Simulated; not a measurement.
Values are calculated unless marked as measured or tabulated.
Kinetic energies: the exact non-interacting value of the Kohn-Sham orbitals and orbital-free approximations, in hartree. Species: O+ [He] 2s2 2p3; Ga3+ [Ar] 3d10; Mo [Kr] 4d5 5s1; Mg2+ [Ne]; Rg [Rn] 5f14 6d10 7s1. Code: a radial shooting solver on a logarithmic mesh with Libxc functionals. Model: non-relativistic Kohn-Sham, PBE, spin-polarised, spherical densities, point nucleus. Every spin shell is full or empty, so the densities are truly spherical. Functionals are evaluated on that one density, not self-consistently.

functional           O+     Ga3+       Mo     Mg2+       Rg
exact           74.3334  1921.22  3975.27  198.777  40074.9
Thomas-Fermi     67.697   1800.9   3753.8   183.06    38415
von Weizsacker   58.468   938.83   1750.8   132.44    12700
TF + vW          126.16   2739.7   5504.6   315.50    51115
TF + vW/9        74.193   1905.2   3948.4   197.77    39826
LC94             74.432   1919.7   3978.4   198.98    40092
APBEK            74.492   1921.4   3981.0   199.24    40097
revAPBEK         74.944   1925.9   3988.8   200.09    40143
Perdew 92        74.206   1905.4   3948.7   197.80    39829
Thakkar          74.468   1910.9   3955.4   198.77    39731
Pearson          72.118   1897.1   3936.9   194.85    39778
LKT              106.57   2365.5   4792.0   267.32    45717
DePristo-Kress   73.880   1918.0   3973.0   198.78    39996
Ernzerhof        75.225   1912.6   3960.7   199.46    39896

Time and hardware: 5 timed runs behind this needed 0.09 to 0.35 s of wall time each (median 0.14 s), on one thread (processor not recorded).
